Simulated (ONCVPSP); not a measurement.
uranium (U): excitation energies, all-electron against ONCV

```
Element                 : U (Z = 92)
Generator               : ONCVPSP 4.0.1
Type                    : optimised norm-conserving Vanderbilt (ONCV)
Functional              : LDA (Perdew-Wang 92)
Relativity              : scalar-relativistic
Frozen core             : [Xe] 4f14 5d10
Valence charge          : 14
Reference configuration : 5f3 6s2 6p6 6d2 7s1
Partial waves           : 6s+7s: rc 2.70 bohr, ncon 4, nbas 9, qcut 5 1/bohr, 2 projectors; 6p: rc 2.05 bohr, ncon 4, nbas 8, qcut 3.5 1/bohr, 2 projectors, debl 0.7 Ha; 6d: rc 3.70 bohr, ncon 3, nbas 8, qcut 4 1/bohr, 2 projectors, debl 1.9 Ha; 5f: rc 1.75 bohr, ncon 4, nbas 8, qcut 11.1 1/bohr, local
Local potential         : the f channel
Core correction         : polynomial model core, fcfact 0.4
```

In the p channel the program set the typed energies aside and used -0.830, 0.250 Ha.

Energies are relative to the spin-unpolarised reference configuration 5f3 6s2 6p6 6d2 7s1; without spin polarisation the order of configurations can differ from experiment. Not all tests gave a result: 1 of 4 tests not solved or not reliable.

```
valence configuration  charge  ΔE all-electron (eV)  error AE − PS (meV)
  5f3 6s2 6p6 6d1 7s2       0                -2.005                 -3.7
  5f3 6s2 6p6 6d1 7s1      +1                 4.921                 -3.9
  5f3 6s2 6p6 6d1 7s0      +2                17.260                 -6.9
```

Levels in the configuration 5f3 6s2 6p6 6d1 7s2:

| level | all-electron (eV) | pseudo (eV) |
| --- | --- | --- |
| 5f | -3.488 | -3.451 |
| 6s | -48.091 | -48.029 |
| 6p | -23.371 | -23.369 |
| 6d | -2.470 | -2.480 |
| 7s | -4.398 | -4.395 |

Note: ghosts flagged at negative energy: s at -142.1 eV; GHOST(+) flagged for p at 0.46 eV, d at 81.2 eV. A true bound ghost makes a file unfit for plane-wave use.

Timing: the ONCVPSP run behind this took 4.7 s of wall time on one thread (processor not recorded).
